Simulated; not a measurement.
```yaml
crystal:
  periodic: [false, false, false]
  atoms:
    - {symbol: Ge, position_ang: [0.242658, 1.272199, -1.162884]}
    - {symbol: C, position_ang: [-0.228281, -0.193285, 0.043788]}
    - {symbol: N, position_ang: [-1.275834, -0.913768, 0.136142]}
    - {symbol: Si, position_ang: [-0.061917, -1.393817, 1.371465]}
    - {symbol: H, position_ang: [1.521248, 0.864784, -1.907252]}
    - {symbol: H, position_ang: [0.523008, 2.509364, -0.299322]}
    - {symbol: H, position_ang: [-0.909318, 1.531209, -2.142854]}
    - {symbol: H, position_ang: [-0.353944, -1.042566, 2.774107]}
    - {symbol: H, position_ang: [0.630881, -2.680421, 1.169611]}
basis:
  gaussian: {orbitals: cc-pVTZ}
magnetization: {spin_polarized: true, initial_magnetization: 1}
hamiltonian: {xc: {name: PBE-QIDH}}
scf: {lower_state_search: full}
```

```sh
$ dft run in.yaml --threads 4 --pin off --events-out ev --progress --plain --max-ram 10444MiB
```

Output, abridged:

```
Error: a molecule whose nuclei and cores have a total charge of 64 cannot have a net charge of 0 together with 1 unpaired electrons
```

In this input the number of unpaired electrons doesn't fit the electron count. The input was rejected before any iteration.
